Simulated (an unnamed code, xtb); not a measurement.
Pulling on the Cd1–H2 bond in BrCdH (SMILES [Br][CdH]) (multiplicity 1 held, fragments rigid). Energies count from the point at 1.659 Å.
Geometry at that point (charge 0, multiplicity 1):
```json
[
 {"atom": "Cd", "x (Å)": "0.0000", "y (Å)": "0.0000", "z (Å)": "-0.9978"},
 {"atom": "H", "x (Å)": "0.0000", "y (Å)": "0.0000", "z (Å)": "-2.6564"},
 {"atom": "Br", "x (Å)": "0.0000", "y (Å)": "0.0000", "z (Å)": "1.4443"}
]
```

Restricted levels (R-, RO-) in cc, def2 and unpolarised 6-31G sets keep to the state of the molecule at rest. U- levels take the lowest unrestricted solution at each point, which mixes spins at long bonds. Levels need not reach the same state.

Frozen-core correlation. Filled d and f shells under p-block atoms count as core.

Programs: unnamed code; xtb for the GFN methods. Each number belongs to the level named beside it. In def2 rows elements past Kr take small-core potentials, without spin–orbit coupling. The GFN methods have no spin term and hold the electronic entropy of 300 K.

Q: One of these levels gives 368.1 kJ/mol for the energy at R = 5.308 Å. Which one is it?
(A) R-HF/def2-SVP
(B) U-HF/def2-SVP
(C) GFN2-xTB
(D) R-CCSD/def2-SVP

A: C, GFN2-xTB. The others give 589.6 (R-HF/def2-SVP), 209.0 (U-HF/def2-SVP), 326.1 (R-CCSD/def2-SVP). At so long a bond, CCSD on a closed-shell reference ends too high, above unrestricted CCSD: this is a failure of the method, not the bond's true energy.

Doubts at one or more of the structures used: a restricted determinant that unrestricted orbitals would lower (R-HF/def2-SVP, R-CCSD/def2-SVP); a spin-contaminated determinant (U-HF/def2-SVP); other coupled-cluster roots lie near (R-CCSD/def2-SVP); T1 above 0.05 (R-CCSD/def2-SVP).
